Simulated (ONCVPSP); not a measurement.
PBEsol ONCV dataset for fermium (Fm), scalar-relativistic all-electron reference.

| Quantity | Value |
| --- | --- |
| Element | Fm |
| Generator | ONCVPSP 4.0.1 |
| Type | optimised norm-conserving Vanderbilt (ONCV) |
| Functional | PBEsol |
| Relativity | scalar-relativistic |
| Frozen core | [Rn] |
| Valence charge | 14 |
| Reference configuration | 5f12 7s1.5 7p0.5 |
| Partial waves | 7s: rc 2.60 bohr, ncon 5, nbas 9, qcut 2.2 1/bohr, 2 projectors, debl 1.3 Ha; 7p: rc 4.00 bohr, ncon 3, nbas 7, qcut 2.1 1/bohr, 2 projectors, debl 3.3 Ha; d scattering state at 0.14 Ha: rc 3.15 bohr, ncon 5, nbas 8, qcut 2.7 1/bohr, 2 projectors, debl 2.8 Ha; 5f: rc 1.50 bohr, ncon 3, nbas 8, qcut 9.4 1/bohr, 2 projectors, debl 0.7 Ha |
| Local potential | polynomial inside 1.15 bohr (lpopt 3, dvloc0 0 Ha) |
| Core correction | Teter function, fcfact 4.5, rcfact 1.7 |

In the d channel the program set the typed energies aside and used -0.043, 2.757 Ha.

All-electron outer shells of the reference configuration (PBEsol, scalar-relativistic, ld1.x):

```json
{"shell": "6p", "level (eV)": "-25.99", "outermost node (bohr)": "0.76", "outermost maximum (bohr)": "1.39"}
{"shell": "5f", "level (eV)": "-6.01", "outermost node (bohr)": "0.37", "outermost maximum (bohr)": "0.82"}
{"shell": "7s", "level (eV)": "-4.70", "outermost node (bohr)": "1.50", "outermost maximum (bohr)": "3.14"}
{"shell": "7p", "level (eV)": "-1.26", "outermost node (bohr)": "1.99", "outermost maximum (bohr)": "4.93"}
```

Calculated quality:

- Cutoffs needed: 41 Ha and 95 Ha (the cutoffs (Ha) at which the residual kinetic energy of the hardest occupied pseudo-wave falls to 1 and 0.1 mHa per electron)
- Ghost test: ghosts flagged at negative energy: s at -56.4 eV, p at -132.7 eV; GHOST(+) flagged for s at 7.3 eV, d at 51.4 eV, p at 89.7 eV; a true bound ghost makes a file unfit for plane-wave use
- Configuration tests: 1 of 4 tests not solved or not reliable
- rms error of d²Exc/dni dnj: 5.76 mHa without and 6.45 mHa with the model core

Generation and tests took about 7 s on one core of a shared server CPU.
